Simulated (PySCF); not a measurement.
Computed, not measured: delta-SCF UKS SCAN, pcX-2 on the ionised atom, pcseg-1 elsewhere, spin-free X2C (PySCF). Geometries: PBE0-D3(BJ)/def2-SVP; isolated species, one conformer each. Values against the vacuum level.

Question: Order these sites by rising C 1s binding energy.
A. C4 in `[O:1]=[C:2]([Cl:3])[CH:4]1[CH2:5][CH2:6]1`
B. C3 in `[CH3:1][CH2:2][CH2:3][AlH2:4]`
C. C2 in `[CH3:1]/[C:2]([F:3])=[CH:4]/[F:5]`
D. C3 in `[F:1]/[CH:2]=[CH:3]/[CH2:4][F:5]`
E. C5 in `[NH+:1]#[C:2][C:3]1=[CH:4][CH:5]=[CH:6][CH2:7]1`
F. C4 in `[Cl:1][B:2]([Cl:3])[c:4]1[cH:5][cH:6][cH:7][cH:8][cH:9]1`

Answer: B (289.63 eV), F (290.36 eV), D (290.99 eV), A (291.83 eV), C (293.16 eV), E (295.26 eV).

From the lowest up, the atoms are bonded to: C, 2 H and Al (289.63); 2 C (aromatic in the SMILES) and B (290.36); C (double bond), C and H (290.99); 3 C and H (291.83); F, C (double bond) and C (293.16); C (double bond), C and H in a species of charge +1 (295.26).

Time and hardware: 6 timed runs behind this (inputs of 9 to 14 atoms) took 21 to 93 s of wall time each (median 30 s), on one thread of Arm Neoverse V1 or Arm Neoverse V2 (where recorded). Some hosts were shared, so the times are rough.
